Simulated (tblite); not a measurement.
C₂H₉O₂Si₃ (doublet state).
Geometry (GFN2-xTB, Å), atoms numbered from 1 in this order:
```
atom  x, y, z in Å
C1     2.6769    0.5393    0.9140
C2     1.3422    0.1461    0.3291
O3     0.6260    0.9839   -0.2635
Si4    0.7333   -1.5901    0.3604
O5    -0.7032   -1.7860   -0.2976
Si6   -1.8875   -0.9275   -1.1198
Si7   -1.9876    1.2359   -0.3411
H8     3.1167   -0.2767    1.4802
H9     3.3580    0.8305    0.1146
H10    2.5456    1.4067    1.5594
H11    1.1008   -2.7678    1.1059
H12   -3.0015   -1.8465   -0.8543
H13   -1.4957   -1.1456   -2.5185
H14   -1.5950    1.3959    1.0628
H15   -3.4364    1.5620   -0.3349
H16   -1.4001    2.2489   -1.2080
```

Computed with GFN2-xTB (tblite): harmonic, unscaled wavenumbers at the GFN2-xTB geometry, gas phase. Against measured fundamentals such values can be off by several per cent, at times by over 20. Modes of hydrogen on silicon can be 10 to 20 % off. One conformer, not necessarily the lowest. Open shells enter through the occupations alone, without spin polarisation, and single modes of such species can be off by tens of per cent.

Harmonic wavenumbers (cm⁻¹): 34.8, 51.8, 62.7, 100.3, 116.9, 150.0, 169.5, 218.7, 274.5, 319.0, 371.5, 401.8, 438.7, 450.0, 491.1, 524.1, 544.8, 612.7, 641.3, 699.5, 729.9, 761.8, 806.2, 854.9, 879.6, 965.2, 1001.3, 1055.3, 1173.4, 1375.4, 1457.1, 1470.2, 1501.1, 2075.7, 2175.8, 2206.1, 2218.0, 2301.3, 2438.5, 2997.2, 3018.0, 3041.6.

A = 2084, B = 1100, C = 763.6 MHz; mass 148.991 u (most abundant isotopes); point group C1, symmetry number 1; spin multiplicity 2.

Zero-point energy?

Half the sum of the wavenumbers: 21589 cm⁻¹ = 258.26 kJ/mol.

Entropy at 273.15 K, 1 bar (ideal gas, RRHO, classical rotation)?

Translation 169.44, rotation 122.74, vibration 151.48, spin (R ln 2) 5.76: S = 449.4 J/(mol K).

And Cp and H(273.15 K) − H(0)?

Cp = 173.97 J/(mol K), of which vibrations give 140.72 (their classical limit is 42 R = 349.2); H(273.15 K) − H(0) = 29.97 kJ/mol without the zero-point energy, 20.89 from vibrations.

Blend soft modes into free rotors: weight 1/[1 + (100 cm⁻¹/ν̃)⁴] for the oscillator and the rest for a rotor with moment μB/(μ + B), μ = h/(8π²ν), B = 10⁻⁴⁴ kg m². What vibrational entropy results?

135.51 J/(mol K) in place of 151.48, which changes −T·S at 273.15 K by +4.36 kJ/mol.

Which modes carry the vibrational entropy at 273.15 K?

34.8 cm⁻¹: 22.43; 51.8 cm⁻¹: 19.14; 62.7 cm⁻¹: 17.56; 100.3 cm⁻¹: 13.72; 116.9 cm⁻¹: 12.48; 150.0 cm⁻¹: 10.49 J/(mol K); the other 36 give 55.67 together.

How do the functions run with temperature in this model?

```csv
T (K),S (J/(mol K)),Cp (J/(mol K)),H − H(0) (kJ/mol),G − H(0) (kJ/mol),ln q(vib)
50,264.6,66.6,2.40,-10.83,1.01
100,319.6,94.1,6.45,-25.51,2.87
298.15,465.1,183.3,34.44,-104.22,9.86
373.15,508.9,207.8,49.14,-140.77,12.29
500,574.5,240.1,77.65,-209.59,16.16
750,680.8,283.9,143.57,-367.03,22.98
1000,766.6,312.2,218.33,-548.30,28.92
```

q(vib) and H(0) count from the zero-point level.

What must be added to the electronic energy to get the Gibbs energy at 273.15 K and 1 bar?

ZPE + [H(273.15 K) − H(0)] − T·S = 258.26 + 29.97 − 122.76 = 165.47 kJ/mol.

Hindered rotation and anharmonicity are outside this model. Other conformers, if any are populated, would add a mixing term that is left out. The structure is chiral; the term R ln 2 for an equal mix with its mirror image is left out.

The GFN2-xTB harmonic vibrations run behind this (16 atoms in its input) took 0.72 s (wall time) on one thread of Arm Neoverse V1. The host was shared with other jobs, which can slow a run.
